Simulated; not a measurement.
The numbers below are computed, except where a source is named.
Problem. Neutral tennessine, 117 electrons, occupied as [Rn] 5f14 6d10 7s2 7p5 (a chosen configuration; the ground configuration is not known). Level of theory: Dirac Kohn-Sham, Wu-Cohen GGA, spin-unpolarised, spherical densities, point nucleus; open shells fill j = l - 1/2 first (a radial shooting solver on a logarithmic mesh with Libxc functionals). Some entries of the table are withheld. Estimate them.

orbital  occ.  eigenvalue (Ry)  <r^2> (bohr^2)
1s1/2       2        -16104.62       0.0001162
2s1/2       2        -3352.446        0.001642
2p1/2       2        -3246.508        0.001042
2p3/2       4        -2204.057        0.002199
3s1/2       2        -907.1390         0.01107
3p1/2       2              (1)        0.009656
3p3/2       4              (2)         0.01570
3d3/2       4        -546.6944         0.01142
3d5/2       6        -506.4822         0.01291
4s1/2       2        -265.6079         0.04991
4p1/2       2        -244.2424         0.04844
4p3/2       4        -170.6136         0.07242
4d3/2       4        -140.9660             (3)
4d5/2       6        -129.8802             (4)
4f5/2       6        -91.11596         0.06295
4f7/2       8        -87.80734         0.06579
5s1/2       2        -72.67921          0.1902
5p1/2       2        -63.17234          0.1969
5p3/2       4        -41.37924          0.2890
5d3/2       4        -28.60661             (5)
5d5/2       6        -25.67666             (6)
6s1/2       2        -15.15767          0.7455
6p1/2       2        -11.56924          0.8365
5f5/2       6        -10.38599          0.4444
5f7/2       8         -9.71498          0.4652
6p3/2       4         -6.47343           1.308
6d3/2       4         -2.44657           1.953
6d5/2       6         -1.98991           2.229
7s1/2       2         -1.77324           3.926
7p1/2       2         -0.89852           5.558
7p3/2       3         -0.33443           11.56

Solution. 
(1) 3p1/2 eigenvalue (Ry): -861.5159
(2) 3p3/2 eigenvalue (Ry): -607.0093
(3) 4d3/2 <r^2> (bohr^2): 0.06816
(4) 4d5/2 <r^2> (bohr^2): 0.07470
(5) 5d3/2 <r^2> (bohr^2): 0.3193
(6) 5d5/2 <r^2> (bohr^2): 0.3496

Timing: the calculation behind this took 0.23 s of wall time on one thread (processor not recorded).
